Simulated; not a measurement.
Reactions of `CB[SiH2][SiH2][AlH2]`.

Isolated molecules relaxed with PBE0-D4/def2-TZVP; ΔE leaves out vibrations. CBS: MP2 limit from def2 TZ/QZ plus the TZ coupled-cluster correction, frozen cores. This one scheme is used for every species. DFT in def2-TZVPP. For Se outer-core shells are correlated without core-valence functions, which leaves a few kJ/mol of doubt a bond. Scalar relativity is left out up to krypton. Each species was taken in one conformer, which may not be the lowest. Close contacts that the SMILES don't draw, and that count in the energies: O···B 1.68 Å in `BCO`.

| reaction | PBE0-D4 (eV) | CCSD/CBS(def2) (eV) | ωB97X-V (eV) | B2PLYP (eV) | CCSD(T)/CBS(def2) (eV) |
| --- | --- | --- | --- | --- | --- |
| `CB[SiH2][SiH2][AlH2]` + PH₃ → `[AlH2][SiH2]P` + `CB[SiH3]` | 0.08 | -0.02 | 0.01 | -0.07 | 0.02 |
| `CB[SiH2][SiH2][AlH2]` + `BCO` → `BCO[SiH2][AlH2]` + `CB[SiH3]` | -0.26 | -0.59 | -0.51 | -0.62 | -0.46 |
| `CB[SiH2][SiH2][AlH2]` + `OC=[Se]` → `CBOC=[Se]` + `[AlH2][SiH2][SiH3]` | -1.27 | -1.45 | -1.39 | -1.52 | -1.41 |
| `CB[SiH2][SiH2][AlH2]` + `BS[SiH3]` → `BS[SiH2]BC` + `[AlH2][SiH2][SiH3]` | 0.08 | 0.04 | 0.06 | 0.00 | 0.07 |
| `CB[SiH2][SiH2][AlH2]` + `BC` → `CB[SiH3]` + `CB[SiH2][AlH2]` | 0.31 | 0.26 | 0.28 | 0.19 | 0.29 |
| `CB[SiH2][SiH2][AlH2]` + `C=N` → `C=NBC` + `[AlH2][SiH2][SiH3]` | -1.26 | -1.25 | -1.25 | -1.43 | -1.22 |
| `CB[SiH2][SiH2][AlH2]` + `O[SiH3]` → `[AlH2][SiH2]O[SiH3]` + `CB[SiH3]` | -0.49 | -0.78 | -0.72 | -0.84 | -0.69 |
| `CB[SiH2][SiH2][AlH2]` + `BNC` → `BN(C)BC` + `[AlH2][SiH2][SiH3]` | -0.96 | -1.13 | -1.08 | -1.17 | -1.09 |
| `CB[SiH2][SiH2][AlH2]` + CH₃NH₂ → `CBNC` + `[AlH2][SiH2][SiH3]` | -1.59 | -1.69 | -1.66 | -1.80 | -1.66 |
| `CB[SiH2][SiH2][AlH2]` + `OC(F)(F)Cl` → `O[C](F)(F)[AlH2]` + `CB[SiH2][SiH2]Cl` | -1.10 | -1.35 | -1.26 | -1.39 | -1.29 |

Largest T1 diagnostic: 0.017, for `CBOC=[Se]`.

Wall-clock times of runs on species here (4 to 15 atoms): PBE0-D4/def2-TZVPP single point (24 runs), 0.65 to 6.5 s each; wB97X-V/def2-TZVPP single point (24 runs), 2 to 17 s each; PBE0-D4/def2-TZVP relaxation (24 runs), 2.5 s to 2 min each; CCSD(T)/def2-TZVPP single point (24 runs), 1 s to 20 min each; PBE0-D4/def2-TZVP vibrational analysis (18 runs), 8.5 s to 5.3 min each. They ran on 2 to 4 threads of various Arm Neoverse and Intel Xeon processors (where recorded). Some hosts were shared, and the program was a development build.
